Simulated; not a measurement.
Results of a calculation; reference values are marked as such.
How relativity changes the ionisation of the francium ion Fr28+ ([Kr] 4d10 4f13) to Fr29+ ([Kr] 4d10 4f12). Spin-unpolarised spherical Kohn-Sham, LDA (Slater exchange, Perdew-Wang correlation), point nucleus unless stated (finite: rms radius 5.6951 fm), a radial shooting solver on a logarithmic mesh with Libxc functionals. A level marked "c x" has the speed of light scaled by that factor and shares open shells by 2j + 1; other Dirac levels either fill j = l - 1/2 first or share by 2j + 1.

level                               E(Fr28+) (hartree)  E(Fr29+) (hartree)  IE (eV)   HOMO  <r> HOMO (bohr)
non-rel.                                   -22126.7704         -22088.6911   1036.2     4f           0.3687
scalar-rel.                                -23893.2782         -23855.7518   1021.1     4f           0.3728
scalar-rel., finite nucleus                -23883.1387         -23845.6116   1021.2     4f           0.3728
Dirac, 2j+1 shares                         -23962.6789         -23925.1726   1020.6  4f7/2           0.3751
Dirac, low j first                         -23962.8142         -23925.4506   1016.7  4f7/2           0.3751
Dirac, 2j+1 shares, finite nucleus         -23952.3781         -23914.8710   1020.6  4f7/2           0.3751
Dirac, c x 1.25                            -23200.3070         -23162.5900   1026.3  4f7/2           0.3726
Dirac, c x 3                               -22293.5505         -22255.5330   1034.5  4f7/2           0.3693
Dirac, c x 10                              -22141.4977         -22103.4239   1036.0  4f7/2           0.3687

NIST Atomic Spectra Database: 980 eV (theoretical). The relativistic part of the total energy of Fr28+ is -1826 hartree (Dirac, 2j+1 shares, finite nucleus), 8.3 % of the non-relativistic value. Spin polarisation and multiplet splitting of open shells are left out at every level.

Beside tabulated values, note that relativity, absent from the non-relativistic runs, is large for the heavy elements, and spin-unpolarised runs miss the spin-polarisation part of the exchange energy of open shells, and scalar-relativistic runs lack spin-orbit coupling.

Time and hardware: 18 timed runs behind this took 0.12 to 0.18 s of wall time each (median 0.18 s), on one thread of Arm Neoverse N1. The hosts were shared with other jobs, which can slow a run.
